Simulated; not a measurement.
Species: Ce III. Configuration: [Xe] 4f2 (the NIST ground configuration).

Calculated with a radial shooting solver on a logarithmic mesh with Libxc functionals: scalar-relativistic Kohn-Sham, revPBE, spin-polarised, spherical densities, finite nucleus; open shells are filled with parallel spins first (spin-orbit coupling, left out, can overturn this in heavy ions); Fermi nuclear charge, rms radius 4.8771 fm.

Energy parts (hartree):
part                       energy
total                  -8859.7549
kinetic                 9389.6184
electron-nucleus      -21446.9494
Hartree                 3407.1277
exchange-correlation    -209.5516

Orbitals (lengths in bohr, moments of r in powers of bohr):
orbital,occ.,eigenvalue (hartree),<1/r>
1s down,1,-1480.051,63.34
1s up,1,-1480.051,63.34
2s down,1,-237.1607,14.60
2s up,1,-237.1606,14.60
2p down,3,-212.4241,13.83
2p up,3,-212.4241,13.83
3s up,1,-51.20712,5.301
3s down,1,-51.19132,5.302
3p up,3,-43.33902,5.019
3p down,3,-43.32325,5.020
3d up,5,-32.16648,4.761
3d down,5,-32.15427,4.762
4s up,1,-10.54443,2.205
4s down,1,-10.49678,2.206
4p up,3,-7.98358,2.032
4p down,3,-7.93496,2.033
4d up,5,-4.30083,1.766
4d down,5,-4.25069,1.767
5s up,1,-1.85207,0.8566
5s down,1,-1.81567,0.8507
5p up,3,-1.23196,0.7288
5p down,3,-1.20325,0.7220
4f up,2,-0.49122,1.135
4f down,0,-0.44715,1.116

The highest occupied level is 4f up at -13.367 eV. The density falls to 0.001 e/bohr^3 at r = 3.67 bohr. Summed over all electrons, <r^2> = 43.26 bohr^2, which gives a Langevin (diamagnetic) susceptibility term of -34.3 x 10^-6 cm^3/mol. For comparison, the ionisation energy in NIST's Atomic Spectra Database is 20.197 eV (semi-empirical). In exact Kohn-Sham theory the highest level is minus the ionisation energy, but local and semilocal functionals leave it too shallow, through self-interaction and a potential that decays too fast; potentials with the right tail come closer. Spin moment in Bohr magnetons: 2. The electron density at the nucleus is 3.979e+05 e/bohr^3 (large components only). The spin density at the nucleus is 0.120 e/bohr^3 (1s 0.005, 2s -0.070, 3s -2.289, 4s -0.535, 5s 3.010).

Time and hardware: the run behind this took 0.21 s of wall time on one thread (processor not recorded).
